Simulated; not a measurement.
Reaction (silylene formation by 1,1-elimination): `F[SiH2]CC[SiH3]` → `CC[SiH2]F` + `[SiH2]`

Gas-phase electronic energies from the program, PBE0-D4/def2-TZVP geometries. CBS: MP2 limit from def2 TZ/QZ plus the TZ coupled-cluster correction, frozen cores. This one scheme is used for every species. DFT in def2-TZVPP. HSE06 is defined as in plane-wave codes. Each species was taken in one conformer, which may not be the lowest.

```tsv
level	ΔE (eV)	difference from CCSD(T)/CBS
LDA (SPW92)	2.64	0.33
r2SCAN-D4	2.50	0.19
BHLYP-D4	2.35	0.04
ωB97M-V	2.27	-0.04
B2PLYP	2.22	-0.09
PBE-QIDH	2.46	0.15
revPBE	2.06	-0.25
BLYP	1.94	-0.37
PBE0	2.33	0.02
r2SCAN0	2.48	0.17
HSE06	2.34	0.03
CAM-B3LYP	2.23	-0.08
RPA@PBE/def2-TZVPP	2.06	-0.25
CCSD/def2-SVP	2.09	-0.22
SCS-MP2/def2-QZVPP	2.35	0.04
MP2/CBS(def2)	2.51	0.20
CCSD(T)/CBS	2.31	0
```

Task: What do rigid-rotor, harmonic-oscillator terms from PBE0-D4/def2-TZVP frequencies (298.15 K, 1 bar) make of the CCSD(T)/CBS value? (An estimate is asked.)

Result: the program gave: ΔZPE = -0.09 eV, ΔH = +2.26 eV, ΔS = 151 J/(mol·K), ΔG = +1.80 eV. Modes under 50 cm⁻¹ make the entropy rough.

Largest T1 diagnostic among the species: 0.014.

At CCSD(T), def2-SVP lies −0.18 eV from the extrapolated value and def2-TZVPP −0.07 eV. From PBE to PBE0 (25 % exact exchange), in def2-TZVPP and without D4, ΔE moves by +0.09 eV.

CCSD(T)/CBS has its own doubt, a few kJ/mol and more with outer-core shells, so smaller differences from it don't rank the levels.

Wall-clock times of runs on species here (3 to 14 atoms): BHLYP-D4/def2-TZVPP single point (3 runs), 0.3 to 3.1 s each on 2 to 4 threads; PBE0-D4/def2-TZVP vibrational analysis (3 runs), 0.9 s to 1.7 min each on 2 to 4 threads, plus one NVIDIA H100 GPU for one of the runs. They ran on AMD EPYC 7R13 or AMD EPYC 9R45 (where recorded). Some hosts and some GPUs were shared, and the program was a development build.
